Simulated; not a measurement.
Coupled-cluster diagnostics for GeF₃⁻ (the lowest singlet isomer of a short search).

Geometry of the singlet (r2SCAN-D4/def2-TZVPD):

```xyz
4

Ge    0.655   -0.285    0.028
F     0.169    0.856   -1.299
F    -0.831   -1.322   -0.102
F     0.008    0.751    1.373
```

Correlated methods freeze 12 core orbitals; core or outer-core shells of Ge are correlated, in sets that lack core-valence functions. The structure comes from a short search, and lower isomers may exist.

(1) Estimate the CCSD(T) correlation energy, the shares of MP2 and (T), T1 and the reference's ⟨S²⟩ for: charge -1, singlet, own geometry in def2-TZVPPD; and the rough time on 4 threads of Intel Xeon on a shared host.

Answers

(1) 
```json
{"state": "charge -1, singlet, own geometry", "basis": "def2-TZVPPD", "correlation (eV)": "-28.448", "MP2 share (%)": "97.5", "(T) share (%)": "3.3", "T1": "0.015", "⟨S²⟩ (pure)": "0.00 (0.00)", "wall time": "25 s"}
```
Customary marks for T1 are 0.02 (closed shells), 0.045 (open shells) and about 0.05 (3d metals). T1 stays under 0.02 throughout.
